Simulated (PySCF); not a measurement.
F₄Ti, triplet, at a GFN2-xTB geometry (such geometries of metal compounds can be far from the true shape) (the triplet is an excited state: Ti(IV) is d⁰, and the ground state is a closed-shell singlet).

PySCF was given this input:
```python
from pyscf import gto, scf, dft

mol = gto.M(
    atom='''
Ti   -0.00000000   -0.00000000   -0.00000000
F     1.25633748    0.24806843   -1.23212847
F     1.13924286   -0.58019840    1.23432488
F    -1.27182203   -0.37572621   -1.18294586
F    -1.12375831    0.70785618    1.18074945
''',
    basis='def2-sv(p)',
    spin=2,
    verbose=4,
)

mf = dft.UKS(mol)
mf.xc = 'pbe'
mf = mf.density_fit(auxbasis='def2-universal-jkfit')
mf.kernel()
```

**Question.** What does this run give for the <S^2>, number of basis functions, nuclear repulsion energy, HOMO energy, Mulliken (on the basis functions themselves) charges in atom order, total energy?

**Answer.** 
```
Property                                                                                                      Result
------------------------------------------------------------------  ------------------------------------------------
<S^2>                                                                                                          2.002
number of basis functions                                                                                         80
nuclear repulsion energy                                                                                 326.7346 Eh
HOMO energy                                                                                                 -4.45 eV
Mulliken (on the basis functions themselves) charges in atom order  Ti1 1.13, F2 -0.28, F3 -0.28, F4 -0.28, F5 -0.28
total energy                                                                                         -1247.909902 Ha
```

These values belong to the triplet on which the SCF converged, not to the singlet ground state. It isn't shown to be the lowest triplet. The HOMO is the highest occupied spin-up level.
